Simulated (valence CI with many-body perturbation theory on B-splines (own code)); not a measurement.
Values are calculated unless marked as measured or tabulated.
**Ladder of approximations for Mt LX**

Method: relativistic CI+MBPT: four valence electrons over a frozen Dirac-Fock core [Kr] 4d10, radial functions for each j: 8 s, 8 p, 9 d, 9 f, 6 g, 3 h, 2 i, with the one-electron correlation potential Σ1 (screened to all orders), the two-electron term Σ2, the three-electron term Σ3, Breit, model QED; selected single and double excitations, second order for the rest, scaled by the run's own slope (own B-spline code, finite nucleus).

The last digits are not significant, and no measured levels were compared; by estimate large intervals hold to a few tenths of a per cent, small ones and those within an open d or f shell to about a per cent. Only levels of the ground parity were solved; by the run's estimate the other parity begins above the list, which can be wrong where configurations are misplaced. The start configuration was taken from a lighter ion of the sequence.

Each rung adds one term. CI alone is the Dirac-Coulomb CI over the frozen core; QED comes last and gives the full result, which names the levels. Energies are above (4f5/2^4) J=4 on the same rung, in eV.

Levels are named by their leading jj configuration (3d3/2^4 stands for four electrons in 3d with j = 3/2), which in mixed levels can hold well under half, so a name can repeat and another be missing. Letters in brackets count levels of one name in rising energy.

| Level | CI alone | + Σ1 | + Σ2 | + Σ3 | + Breit | Full |
| --- | --- | --- | --- | --- | --- | --- |
| (4f5/2^4) J=2 | 6.994 | 6.997 | 6.530 | 6.646 | 7.029 | 7.027 |
| (4f5/2^4) J=0 | 22.799 | 22.822 | 21.859 | 21.958 | 22.782 | 22.786 |
| (4f5/2^3 4f7/2) J=5 [a] | 33.452 | 33.671 | 34.152 | 34.176 | 33.023 | 33.155 |
| (4f5/2^3 4f7/2) J=4 [a] | 37.359 | 37.577 | 37.857 | 37.895 | 36.947 | 37.077 |
| (4f5/2^3 4f7/2) J=1 [a] | 38.906 | 39.128 | 39.251 | 39.386 | 38.827 | 38.959 |
| (4f5/2^3 4f7/2) J=6 [a] | 40.726 | 40.955 | 41.316 | 41.321 | 39.551 | 39.686 |
| (4f5/2^3 4f7/2) J=7 | 41.938 | 42.165 | 42.468 | 42.463 | 40.380 | 40.513 |
| (4f5/2^3 4f7/2) J=3 [a] | 41.203 | 41.427 | 41.573 | 41.657 | 40.736 | 40.868 |
| (4f5/2^3 4f7/2) J=8 | 42.822 | 43.048 | 43.352 | 43.388 | 40.936 | 41.068 |
| (4f5/2^3 4f7/2) J=2 [a] | 41.689 | 41.913 | 41.904 | 41.999 | 41.256 | 41.387 |
| (4f5/2^3 4f7/2) J=3 [b] | 42.656 | 42.881 | 42.777 | 42.919 | 42.248 | 42.380 |
| (4f5/2^3 4f7/2) J=2 [b] | 44.679 | 44.910 | 44.949 | 44.899 | 44.093 | 44.227 |
| (4f5/2^3 4f7/2) J=5 [b] | 47.950 | 48.184 | 48.089 | 48.133 | 46.750 | 46.884 |
| (4f5/2^3 4f7/2) J=4 [b] | 52.119 | 52.356 | 51.898 | 52.186 | 51.032 | 51.166 |
| (4f5/2^3 4f7/2) J=1 [b] | 54.844 | 55.084 | 54.528 | 54.672 | 54.464 | 54.600 |
| (4f5/2^3 4f7/2) J=4 [c] | 59.211 | 59.468 | 58.972 | 59.062 | 58.050 | 58.193 |
| (4f5/2^3 4f7/2) J=6 [b] | 59.742 | 59.990 | 59.499 | 59.620 | 58.080 | 58.218 |
| (4f5/2^3 4f7/2) J=5 [c] | 63.654 | 63.920 | 63.232 | 63.355 | 62.171 | 62.318 |
| (4f5/2^3 4f7/2) J=3 [c] | 63.323 | 63.581 | 62.761 | 62.968 | 62.227 | 62.369 |
| (4f5/2^3 4f7/2) J=2 [c] | 63.504 | 63.767 | 62.918 | 63.117 | 62.421 | 62.565 |
| (4f5/2^2 4f7/2^2) J=6 [a] | 70.799 | 71.235 | 72.109 | 72.132 | 69.791 | 70.054 |
| (4f5/2^2 4f7/2^2) J=7 [a] | 75.162 | 75.608 | 76.433 | 76.460 | 73.546 | 73.813 |
| (4f5/2^2 4f7/2^2) J=8 [a] | 77.058 | 77.505 | 78.283 | 78.332 | 75.031 | 75.297 |
| (4f5/2^2 4f7/2^2) J=4 [a] | 76.837 | 77.280 | 77.879 | 77.906 | 75.974 | 76.238 |
| (4f5/2^2 4f7/2^2) J=5 [a] | 77.213 | 77.653 | 78.213 | 78.249 | 76.167 | 76.428 |
| (4f5/2^2 4f7/2^2) J=2 [a] | 77.687 | 78.131 | 78.678 | 78.780 | 77.153 | 77.417 |
| (4f5/2^2 4f7/2^2) J=3 [a] | 78.473 | 78.919 | 79.415 | 79.526 | 77.672 | 77.937 |
| (4f5/2^2 4f7/2^2) J=1 [a] | 79.749 | 80.196 | 80.730 | 80.752 | 79.082 | 79.347 |
| (4f5/2^2 4f7/2^2) J=2 [b] | 80.310 | 80.755 | 81.129 | 81.078 | 79.411 | 79.674 |
| (4f5/2^2 4f7/2^2) J=9 | 82.080 | 82.529 | 83.144 | 83.233 | 79.490 | 79.755 |
| (4f5/2^2 4f7/2^2) J=8 [b] | 82.555 | 83.006 | 83.726 | 83.729 | 80.262 | 80.528 |

Question: How does the ionisation energy move along the ladder, and which term matters most?

Answer: CI alone 3680.5, + Σ1 3684.5, + Σ2 3696.3, + Σ3 3696.4, + Breit 3694.1, + QED 3694.4 eV. The largest step is Σ2, 11.8 eV.

Timing: the calculation behind this needed 3.4 min of wall time on one thread of Intel Xeon at 2.3 GHz. The host was shared with other jobs, which can slow a run.
